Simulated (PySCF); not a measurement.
Positional isomers: propene cyano+silyl. All species are isolated molecules in the gas phase. One relaxed conformer stands for each flexible species; it need not be the lowest. Strings in code marks are SMILES.

Method: PBE-D3(BJ)/def2-TZVP // B3LYP-D3(BJ)/def2-TZVP (PySCF 2.14.0). All candidates: neutral, multiplicity 1. Delta-SCF ions had no search for a lower state. Excitations are Tamm–Dancoff values on a coarser integration grid. The basis has no diffuse functions, so Rydberg states are missing or too high.

The HOMO–LUMO gap is 4.25 eV and the vertical ionisation energy (Delta-SCF) is 9.45 eV. The S1 excitation (TDA) comes out as 5.74 eV.

Name which member has these values.
A. `C/C=C(\[SiH3])C#N`
B. `C=C[C@@H]([SiH3])C#N`
C. `N#C/C=C\C[SiH3]`
D. `C/C([SiH3])=C\C#N`

C, `N#C/C=C\C[SiH3]`. The others give `C=C[C@@H]([SiH3])C#N`: 5.19 eV, 9.61 eV, 5.98 eV; `C/C([SiH3])=C\C#N`: 4.29 eV, 9.76 eV, 5.66 eV; `C/C=C(\[SiH3])C#N`: 4.24 eV, 9.64 eV, 5.28 eV
